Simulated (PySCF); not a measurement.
C₂H₃, charge +1, singlet, at a GFN2-xTB geometry (a state made from the parent by changing its charge); SVWN5/STO-3G in PySCF.

PySCF was given this input:
```python
from pyscf import gto, scf, dft

mol = gto.Mole()
mol.atom = '''
    C     0.67175105   -0.09177650    0.01549365
    C    -0.55011152    0.07515777   -0.01268809
    H     1.73358218   -0.23684682    0.03998434
    H    -1.11487650    1.01897035   -0.05483287
    H    -1.34854289   -0.68241113   -0.00198485
'''
mol.basis = 'sto-3g'
mol.charge = 1
mol.verbose = 4
mol.build()

mf = dft.RKS(mol)
mf.xc = 'lda,vwn'
mf.grids.level = 4
mf.kernel()
mf.analyze()
```

The log (banner, timings and long lists left out):

```
PySCF version 2.14.0

[INPUT] verbose = 4
[INPUT] num. atoms = 5
[INPUT] num. electrons = 14
[INPUT] charge = 1
[INPUT] spin (= nelec alpha-beta = 2S) = 0
[INPUT] symmetry False subgroup None
[INPUT] Mole.unit = angstrom
[INPUT] Symbol           X                Y                Z      unit          X                Y                Z       unit  Magmom
[INPUT]  1 C      0.671751050000  -0.091776500000   0.015493650000 AA    1.269425508389  -0.173432449671   0.029278755170 Bohr   0.0
[INPUT]  2 C     -0.550111520000   0.075157770000  -0.012688090000 AA   -1.039560110768   0.142027601433  -0.023977015144 Bohr   0.0
[INPUT]  3 H      1.733582180000  -0.236846820000   0.039984340000 AA    3.275995534626  -0.447575623274   0.075559451871 Bohr   0.0
[INPUT]  4 H     -1.114876500000   1.018970350000  -0.054832870000 AA   -2.106811247714   1.925574890552  -0.103619106924 Bohr   0.0
[INPUT]  5 H     -1.348542890000  -0.682411130000  -0.001984850000 AA   -2.548376729329  -1.289570140055  -0.003750822898 Bohr   0.0

nuclear repulsion = 29.216587803943
number of shells = 9
number of NR pGTOs = 39
number of NR cGTOs = 13
basis = sto-3g
ecp = {}

******** <class 'pyscf.dft.rks.RKS'> ********
method = RKS
initial guess = minao
damping factor = 0
level_shift factor = 0
DIIS = <class 'pyscf.scf.diis.CDIIS'>
diis_start_cycle = 1
diis_space = 8
diis_damp = 0
SCF conv_tol = 1e-09
SCF conv_tol_grad = None
SCF max_cycles = 50
direct_scf = True
direct_scf_tol = 1e-13
XC library pyscf.dft.libxc version 7.1.2
    S. Lehtola, C. Steigemann, M. J. T. Oliveira, and M. A. L. Marques,  SoftwareX 7, 1–5 (2018)
XC functionals = lda,vwn
    P. A. M. Dirac,  Math. Proc. Cambridge Philos. Soc. 26, 376 (1930)
    F. Bloch,  Z. Phys. 57, 545 (1929)
    S. H. Vosko, L. Wilk, and M. Nusair,  Can. J. Phys. 58, 1200 (1980)
radial grids:
    Treutler-Ahlrichs [JCP 102, 346 (1995); DOI:10.1063/1.469408] (M4) radial grids

becke partition: Becke, JCP 88, 2547 (1988); DOI:10.1063/1.454033
pruning grids: <function nwchem_prune>
grids dens level: 4
symmetrized grids: False
atomic radii adjust function: <function treutler_atomic_radii_adjust>
small_rho_cutoff = 0
Set gradient conv threshold to 3.16228e-05
Initial guess from minao.
tot grids = 104344
init E= -76.3150813996219
  HOMO = -0.278239590617871  LUMO = -0.106672175124992  gap/eV = 4.66859
cycle= 1 E= -75.8710304840076  delta_E= 0.444  |g|= 0.259  |ddm|= 2.84
  HOMO = -0.599949779921719  LUMO = -0.477176737857923  gap/eV = 3.34082
cycle= 2 E= -75.6950189398849  delta_E= 0.176  |g|= 0.798  |ddm|= 1.03
  HOMO = -0.573835946999161  LUMO = -0.442341193250668  gap/eV = 3.57815
cycle= 3 E= -75.890910478756  delta_E= -0.196  |g|= 0.0193  |ddm|= 0.795
  HOMO = -0.573035507688427  LUMO = -0.441808385396602  gap/eV = 3.57087
cycle= 4 E= -75.8910802930883  delta_E= -0.00017  |g|= 0.00612  |ddm|= 0.04
  HOMO = -0.572717737694468  LUMO = -0.441653306818778  gap/eV = 3.56644
cycle= 5 E= -75.8910968481926  delta_E= -1.66e-05  |g|= 0.000473  |ddm|= 0.00894
  HOMO = -0.572880597050673  LUMO = -0.4417752800682  gap/eV = 3.56756
cycle= 6 E= -75.8910969341713  delta_E= -8.6e-08  |g|= 7.05e-05  |ddm|= 0.000851
  HOMO = -0.572869604432523  LUMO = -0.441770925639056  gap/eV = 3.56738
cycle= 7 E= -75.8910969368368  delta_E= -2.67e-09  |g|= 3.96e-06  |ddm|= 0.000133
  HOMO = -0.572869712189078  LUMO = -0.441770840908447  gap/eV = 3.56738
cycle= 8 E= -75.8910969368417  delta_E= -4.86e-12  |g|= 1.28e-07  |ddm|= 4.34e-06
  HOMO = -0.572869737467413  LUMO = -0.441770839653416  gap/eV = 3.56738
Extra cycle  E= -75.8910969368418  delta_E= -8.53e-14  |g|= 2.18e-07  |ddm|= 4.19e-07
converged SCF energy = -75.8910969368418
**** SCF Summaries ****
Total Energy =                         -75.891096936841762
Nuclear Repulsion Energy =              29.216587803942993
One-electron Energy =                 -154.996485749925654
Two-electron Energy =                   49.888801009140899
Two-electron Coulomb Energy =           60.598752914548626
DFT Exchange-Correlation Energy =      -10.709951905407729
HOMO-LUMO gap [eV] =                     3.567382715213204
**** MO energy ****
MO #1   energy= -10.067899948825   occ= 2
MO #2   energy= -9.99361535300315  occ= 2
MO #3   energy= -1.02859329002485  occ= 2
MO #4   energy= -0.834618214784698 occ= 2
MO #5   energy= -0.751681473927428 occ= 2
MO #6   energy= -0.697188243855199 occ= 2
MO #7   energy= -0.572869737467413 occ= 2
MO #8   energy= -0.441770839653416 occ= 0
MO #9   energy= -0.272245445995459 occ= 0
MO #10  energy= -0.0390978378601369 occ= 0
MO #11  energy= 0.0844777836906203 occ= 0
MO #12  energy= 0.086704140826405  occ= 0
MO #13  energy= 0.47789377071307   occ= 0
 ** Mulliken pop on meta-lowdin orthogonal AOs  **
 ** Mulliken pop  **
pop of  0 C 1s            1.99962
pop of  0 C 2s            1.13411
pop of  0 C 2px           1.10582
pop of  0 C 2py           0.35348
pop of  0 C 2pz           1.06706
pop of  1 C 1s            1.99943
pop of  1 C 2s            1.01346
pop of  1 C 2px           1.06051
pop of  1 C 2py           1.06439
pop of  1 C 2pz           0.93247
pop of  2 H 1s            0.78440
pop of  3 H 1s            0.74263
pop of  4 H 1s            0.74263
 ** Mulliken atomic charges  **
charge of    0C =      0.33992
charge of    1C =     -0.07025
charge of    2H =      0.21560
charge of    3H =      0.25737
charge of    4H =      0.25737

WARN: System has nonzero charge 1; the dipole moment is origin-dependent.
Location of origin: [0. 0. 0.]

Dipole moment(X, Y, Z, Debye): -0.00885,  0.00121, -0.00020
```
